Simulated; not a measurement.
Relaxation of CH$_{5}$FO$_{2}$Si (10 atoms, charge 0, multiplicity 1), to a largest force component of 0.02 eV/Å in at most 40 steps.

Level of theory: RHF/def2-SVP.

```xyz
10
Properties=species:S:1:pos:R:3
Si 0.000 0.000 0.000
O 0.000 0.000 1.680
C -1.111 -0.344 2.494
H -1.814 -0.978 1.914
H -0.758 -0.904 3.386
H -1.631 0.581 2.821
H 1.377 0.000 -0.486
F -0.749 1.297 -0.529
O -0.791 -1.371 -0.559
H -1.246 -1.837 0.213
```

Problem. Where does it end, and by what steps?

Solution. It did not converge within its limit. The force dipped under the threshold on the way, but the program's further checks kept it going. After 39 steps the energy has fallen by 0.422 eV; H10 moved furthest, 1.37 Å.

```
step  energy less start (eV)  largest force component (eV/Å)  accepted
   0                  0.0000                           3.204       yes
   2                 -0.3162                           0.364       yes
   4                 -0.3509                           0.497       yes
   6                 -0.3592                           0.073       yes
   8                 -0.3635                           0.429       yes
  10                 -0.3744                           0.485       yes
  12                 -0.3358                           1.777        no
  14                 -0.3853                           0.075       yes
  16                 -0.3880                           0.044       yes
  18                 -0.3907                           0.312       yes
  20                 -0.3959                           0.077       yes
  22                 -0.3855                           0.566        no
  24                 -0.4019                           0.253       yes
  26                 -0.4056                           0.095       yes
  28                 -0.3942                           0.514        no
  30                 -0.4083                           0.019       yes
  32                 -0.4110                           0.103       yes
  34                 -0.4146                           0.166       yes
  36                 -0.4187                           0.086       yes
  38                 -0.4212                           0.076       yes
  39                 -0.4220                           0.023       yes
```

```xyz
10
Properties=species:S:1:pos:R:3
Si -0.102 -0.296 0.114
O -0.802 -0.846 1.473
C -1.154 -0.183 2.653
H -1.852 -0.807 3.207
H -0.275 -0.009 3.278
H -1.632 0.775 2.443
H 1.316 0.017 0.254
F -0.850 1.073 -0.272
O -0.284 -1.396 -1.065
H -1.089 -1.883 -1.152
```

Run time: 100 s on 1 thread of Arm Neoverse V1, on a shared host, peak memory 0.18 GiB.
